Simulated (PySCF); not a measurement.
Geometry:
| atom | x (Å) | y (Å) | z (Å) |
| --- | --- | --- | --- |
| Pt1 | -0.010 | -0.010 | -0.187 |
| C2 | 0.287 | -0.009 | 1.903 |
| N3 | 0.449 | -0.008 | 3.059 |
| C4 | 1.780 | -0.007 | -0.925 |
| O5 | 2.839 | -0.002 | -1.378 |
| C6 | -1.004 | 1.617 | -0.521 |
| O7 | -1.598 | 2.582 | -0.730 |
| C8 | -1.008 | -1.634 | -0.519 |
| O9 | -1.602 | -2.599 | -0.728 |

Total charge -1.

Geometry: PBE0-D3(BJ)/def2-SVP; GIAO shifts from PySCF, gas phase, scalar relativity only through the core potential, averaged over equivalent atoms.

At KT2/pcSseg-1 (def2-TZVP on Pt) (176 basis functions, 90 s wall time on 1 thread of an Intel Xeon, shared host):
| atoms | δ (ppm) |
| --- | --- |
| C4/C6/C8 | 194.7 |
| C2 | 112.7 |
| N3 | 340.8 |
| O5/O7/O9 | 388.0 |

Chemical shifts δ = σref − σ; ¹³C (σref 183.22) against TMS; NH3 for ¹⁵N (σref 264.30); ¹⁷O (σref 330.66) vs H2O, all at this level.

Problem. What do these become at PBE0/pcSseg-1 (def2-TZVP on Pt)?

Solution. 
```json
{"atoms": "C4/C6/C8", "δ at PBE0/pcSseg-1 (def2-TZVP on Pt)": "216.1", "change": "+21.4"}
{"atoms": "C2", "δ at PBE0/pcSseg-1 (def2-TZVP on Pt)": "134.3", "change": "+21.6"}
{"atoms": "N3", "δ at PBE0/pcSseg-1 (def2-TZVP on Pt)": "360.4", "change": "+19.6"}
{"atoms": "O5/O7/O9", "δ at PBE0/pcSseg-1 (def2-TZVP on Pt)": "407.1", "change": "+19.1"}
```

Referencing at the same level of theory: ¹³C (σ = 184.41 ppm) vs TMS; ¹⁵N (σ = 265.67 ppm) vs NH3; H2O for ¹⁷O (σ = 334.56 ppm).

The largest change is at C2 (carbon bonded to N, Pt). Cost: 176 basis functions, 93 s wall time on 1 thread of an Intel Xeon, shared host.

Pt is described by an effective core potential, so it has no shielding of its own here; spin–orbit effects on the atoms bonded to it, which can be large, are absent, and the values of these neighbours are rough. Unscaled 17O shifts of doubly bonded oxygen tend to come out too high, by tens of ppm or more. Experimental scales use liquid or dissolved standards, which lie at an offset from isolated NH3 (liquid NH3: subtract about 20 ppm) and H2O (liquid H2O: subtract about 36 ppm). Unscaled 15N shifts of sp2 nitrogen come out 20 to 40 ppm too high even then.
